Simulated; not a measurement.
Bonds to the group Y in adamantane-like cage (HSn)3(YSn)O6. Isolated molecules, 0 K electronic values unless said otherwise. Each species was relaxed from one start; no search for lower structures was made at this level. In the def2 sets, heavy atoms carry core potentials. Strings in code marks are SMILES.

Quantity: electronic energy of homolysis of the metal–ligand bond (relaxed doublet parts, no counterpoise, zero-point or spin–orbit term), in kJ/mol. In def2-SVP and cc-pVDZ the basis set superposition error makes bonds too strong.

Fragment left after the loss: adamantane-like cage (HSn)3(Sn)O6, radical (neutral, multiplicity 2). Bound species: benzyl: adamantane-like cage (HSn)3(benzylSn)O6 (neutral, multiplicity 1), with this geometry (Å):

```xyz
27

Sn    -1.1407     0.6077    -0.2140
Sn    -1.1663    -1.3553    -3.0358
Sn    -4.0658     0.1008    -1.9379
Sn    -2.6618    -2.4695    -0.1611
O     -0.2315    -0.0310    -1.8829
O     -2.9016     1.3071    -0.8601
O     -1.6140    -1.0613     0.7791
O     -4.2964    -1.5279    -0.8099
O     -1.6214    -2.8660    -1.8157
O     -2.9198    -0.5004    -3.4552
H     -0.2926    -1.8309    -4.4151
H     -5.5326     0.8089    -2.4268
H     -2.9929    -3.8417     0.7867
C      0.1595     1.9722     0.8446
C      1.4521     1.2823     1.1692
C      1.7567     0.9160     2.4890
C      2.9539     0.2624     2.7899
C      3.8632    -0.0401     1.7738
C      3.5641     0.3111     0.4534
C      2.3686     0.9628     0.1520
H     -0.3802     2.3163     1.7364
H      0.2871     2.8194     0.1556
H      1.0474     1.1464     3.2881
H      3.1753    -0.0118     3.8240
H      4.7991    -0.5525     2.0081
H      4.2647     0.0701    -0.3494
H      2.1261     1.2051    -0.8857
```

Q: Give the electronic energy of homolysis of the metal–ligand bond (relaxed doublet parts, no counterpoise, zero-point or spin–orbit term) at the level B3LYP-D3(BJ)/def2-SVP.

A: 234.9 kJ/mol.
